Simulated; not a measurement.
Reactions of CH8FNSi2, SMILES `C[SiH](F)N[SiH3]`.

Computed with an electronic-structure code on PBE0-D4/def2-TZVP structures; ΔE is electronic, products minus reactants. CCSD(T)/CBS is the MP2 limit (def2-TZVPP, def2-QZVPP) plus CCSD(T) − MP2 in def2-TZVPP, frozen cores. This one scheme is used for every species. No spin–orbit coupling; open shells (•) take unrestricted orbitals. Elements past krypton have def2 core potentials. For Br, In outer-core shells are correlated without core-valence functions, which leaves a few kJ/mol of doubt a bond. Scalar relativity is left out up to krypton. Each species was taken in one conformer, which may not be the lowest. Close contacts that the SMILES don't draw, and that count in the energies: H···Al 2.00 Å in `C[SiH]([AlH2])N[SiH3]`.

Order these by ΔE at CCSD(T)/CBS, lowest first. (Best estimate.)
A. `C[SiH](F)N[SiH3]` → `N[SiH2]C(F)[SiH3]`
B. `C[SiH](F)N[SiH3]` → `C[SiH2]N[SiH2]F`
C. `C[SiH](F)N[SiH3]` + HBr → `C[SiH](F)Br` + `N[SiH3]`
D. `C[SiH](F)N[SiH3]` → `CN[SiH3]` + `F[SiH]`
E. `C[SiH](F)N[SiH3]` + `[AlH3]` → `C[SiH]([AlH2])N[SiH3]` + H–F
F. `C[SiH](F)N[SiH3]` → `CN([SiH3])[SiH2]F`
G. `C[SiH](F)N[SiH3]` + `[NH2][InH][Br]` → `[CH3][In]([NH2])[Br]` + `F[SiH2]N[SiH3]`
H. `C[SiH](F)N[SiH3]` → `[NH][SiH3]`• + `C[SiH]F`•

C (-5.5 kcal/mol), B (+0.7 kcal/mol), G (+4.0 kcal/mol), F (+22.1 kcal/mol), E (+35.6 kcal/mol), A (+82.2 kcal/mol), D (+90.3 kcal/mol), H (+124.8 kcal/mol).

Largest T1 diagnostic: 0.015, for `F[SiH]`.

Wall times of runs on species here (2 to 15 atoms): PBE0-D4/def2-TZVPP single point (17 runs), 0.15 to 5.5 s each on 2 to 4 threads, plus one NVIDIA H100 GPU for one of the runs; CCSD(T)/def2-TZVPP single point (17 runs), 0.25 s to 4.8 min each on 2 to 4 threads, plus one NVIDIA H100 GPU for 2 of the runs. They ran on various AMD EPYC, Arm Neoverse and Intel Xeon processors (where recorded). Some hosts and some GPUs were shared, so the times are rough. The program was a development build.
